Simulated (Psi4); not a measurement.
H₃Si₂, doublet (typed; the unrestricted solution is spin-contaminated), geometry from GFN2-xTB.

Here is a job for Psi4.
```
memory 2 GB

molecule {
0 2
  Si    1.03583218   -0.57410564    0.02759601
  Si   -0.91279373    0.45080866   -0.02322225
  H     2.01510290    0.57473686    0.02004404
  H    -1.72650590    1.69062149   -0.06058800
  H    -2.01113526   -0.53920072   -0.02068878
}

set basis def2-svp
set reference uhf
set freeze_core true

energy('mp2')
print_variables()
```

Question: Give the nuclear repulsion energy at the level MP2/def2-SVP (Psi4).

Answer: 69.5369 Eh

Question: Give the total energy at the level MP2/def2-SVP.

Answer: -579.4624 Eh

Question: What number of basis functions does MP2/def2-SVP give?

Answer: 51

Question: Estimate the SCF-reference <S^2> that MP2/def2-SVP returns for this input.

Answer: 0.874

Question: What MP2 correlation energy does MP2/def2-SVP give?

Answer: -0.1751 Eh

These values belong to the state on which the SCF converged, which isn't shown to be the lowest.
